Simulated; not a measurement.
Effect of the nuclear size on neutral dubnium, [Rn] 5f14 6d3 7s2. All-electron calculation, Dirac Kohn-Sham, BLYP, spin-unpolarised, spherical densities, finite nucleus; open shells fill j = l - 1/2 first; Fermi nuclear charge, rms radius 5.96 fm. Program: a radial shooting solver on a logarithmic mesh with Libxc functionals. The rms radius is varied about that value; shifts are against it.

rms radius (fm),total energy shift (eV),density at nucleus (e/bohr^3),1s1/2 shift (meV),2s1/2 shift (meV),6s1/2 shift (meV),6p1/2 shift (meV),7s1/2 shift (meV),6d3/2 shift (meV),7p1/2 (empty) shift (meV)
5.0242,-389,2.147e+07,-143000,-28000,-110,-6.63,-8.27,5.00,1.20
5.4533,-212,2.014e+07,-78200,-15300,-60.1,-3.63,-4.52,2.73,0.654
5.9599,0,1.879e+07,0.000,0.000,0.000,0.000,0.000,0.000,0.000
6.2519,124,1.809e+07,45800,8950,35.1,2.14,2.64,-1.60,-0.382
7.1638,520,1.626e+07,192000,37400,147,9.04,11.0,-6.69,-1.60

Slopes of the eigenvalues against <r^2> in GHz/fm^2, as finite differences over the two radii next to the reference (eigenvalue slopes, not the field-shift constants of lines): 1s1/2 3210000, 2s1/2 627000, 6s1/2 2460, 6p1/2 149, 7s1/2 185, 6d3/2 -112, 7p1/2 (empty) -26.8.

Run times: 5 timed runs behind this took 0.31 s of wall time each, on one thread (processor not recorded).
